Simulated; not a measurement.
System: BiI, net charge 0, triplet state. 
Coordinates optimised at B3LYP-D3(BJ)/def2-TZVP:
SMILES: [Bi][I]
```xyz
2

Bi     0.0000     0.0000    -1.0918
I      0.0000     0.0000     1.7097
```
Charge 0, spin multiplicity 3.

Basis-set convergence of Hartree-Fock and MP2 correlation energies (hartree) with the program. Frozen core in correlated methods unless marked; unrestricted references for open shells; no spin-orbit coupling. The frozen core is the preceding noble-gas configuration, with the filled d and f shells of earlier blocks. In def2 rows, elements after Kr have scalar-relativistic effective core potentials.

```csv
basis,functions,E(HF),"E(corr, MP2)"
def2-SVPD,67,-510.27494,-0.15189
def2-TZVPPD,115,-510.28880,-0.20209
def2-QZVPPD,179,-510.29105,-0.22847
```

Question: Extrapolate the correlation energy of the two largest sets (X = 3 and 4) as X^-3.

Answer: E(corr) = (64·(-0.22847) - 27·(-0.20209))/37 = -0.2477 Eh, an estimate of the basis-set limit. The largest set recovers 92.2 % of it.
